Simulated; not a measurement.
The mendelevium ion Md31+, 70 electrons, occupied as [Xe] 4f14 5d2 (the NIST ground configuration). Method: scalar-relativistic Kohn-Sham, exchange-only LDA, spin-polarised, spherical densities, point nucleus; open shells are filled with parallel spins first (spin-orbit coupling, left out, can overturn this in heavy ions); computed with a radial shooting solver on a logarithmic mesh with Libxc functionals.

Unscreened Slater integrals over Kohn-Sham orbitals (eV). They are taken over the spin-up orbitals.

| integral | value |
|---|---|
| F0(5d,5d) | 38.843 |
| F2(5d,5d) | 20.567 |
| F4(5d,5d) | 14.268 |
| F0(5d,5p) | 40.234 |
| F2(5d,5p) | 21.282 |
| G1(5d,5p) | 26.855 |
| G3(5d,5p) | 17.155 |
| F0(5d,5s) | 41.841 |
| G2(5d,5s) | 19.344 |
| F0(5d,4f) | 48.315 |
| F2(5d,4f) | 14.858 |
| F4(5d,4f) | 7.5928 |
| G1(5d,4f) | 4.2286 |
| G3(5d,4f) | 4.5934 |
| G5(5d,4f) | 3.9103 |
| F0(5p,5p) | 41.870 |
| F2(5p,5p) | 22.517 |
| F0(5p,5s) | 43.777 |
| G1(5p,5s) | 28.622 |
| F0(5p,4f) | 51.153 |
| F2(5p,4f) | 16.847 |
| G2(5p,4f) | 5.0128 |
| G4(5p,4f) | 4.7503 |
| F0(5s,5s) | 46.142 |
| F0(5s,4f) | 55.258 |
| G3(5s,4f) | 6.4321 |
| F0(4f,4f) | 84.141 |
| F2(4f,4f) | 44.121 |
| F4(4f,4f) | 28.673 |
| F6(4f,4f) | 20.939 |

Derived for the open shells (J is the average intra-shell exchange parameter used in DFT+U). 5d: Racah B = F2/49 - 5 F4/441 = 0.2580 eV, C = 35 F4/441 = 1.132 eV, C/B = 4.39, F4/F2 = 0.694, J = (F2 + F4)/14 = 2.488 eV.

Time and hardware: the run behind this took 0.28 s of wall time on one thread (processor not recorded).
